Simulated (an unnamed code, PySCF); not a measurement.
Energy difference R1 → P1, each structure at its B3LYP-D3(BJ)/def2-TZVP stationary point, reached from a drawn start; harmonic modes at that level show minima.
R1, BH7O2Sn (SMILES B[O][SnH3].O) (charge 0, multiplicity 1, Z-matrix in Å and degrees):
```
O
B 1 1.3405
H 2 1.1999 1 118.11
H 2 1.2033 3 120.69 1 179.88
Sn 1 2.0287 2 127.21 3 -179.95
H 5 1.6972 1 106.06 2 117.54
H 5 1.7004 6 116.15 1 -116.97
H 5 1.7129 6 112.82 7 -131.32
H 1 1.9528 2 139.44 3 -4.02
O 9 0.9714 1 136.35 2 -176.09
H 10 0.9622 9 106.00 1 -121.73
```
P1, BH7O2Sn (SMILES BO.[OH][SnH3]) (charge 0, multiplicity 1):
```csv
atom,x (Å),y (Å),z (Å)
B,-2.0283,-0.9720,1.4224
H,-2.7033,-1.8657,1.8421
H,-2.5178,0.0729,1.0815
O,-0.7044,-1.1662,1.3376
H,-0.2122,-0.3934,0.9830
Sn,1.6800,0.4971,-1.4715
H,2.6890,1.8462,-1.7570
H,0.5590,0.2547,-2.7376
H,2.5161,-0.9069,-1.0092
O,0.6259,0.9158,0.1819
H,0.0961,1.7174,0.1269
```

P less R. No zero-point or thermal terms; no spin–orbit coupling. One arrangement of each flexible species, with no search for the lowest. No counterpoise correction.

Correlated levels freeze the cores. In cc and def2 sets filled d and f shells under p-block atoms count as core. CBS: X⁻³ extrapolation of the correlation energy, Hartree–Fock from the larger set.

Codes used: unnamed code; PySCF for the D3/D4 terms. Each number belongs to the level named beside it. Elements past Kr take the def2 small-core potentials, without spin–orbit coupling.

### Question
Give the reaction energy at the level MP2/CBS(def2-TZVPPD, def2-QZVPPD) + ΔCCSD(T)/def2-TZVPPD.

### Answer
36 meV

### Question
What is the computed reaction energy (BLYP-D3(BJ)/def2-TZVPPD)?

### Answer
-4 meV

### Question
Estimate the reaction energy that BLYP/def2-TZVPPD returns for this input.

### Answer
-67 meV
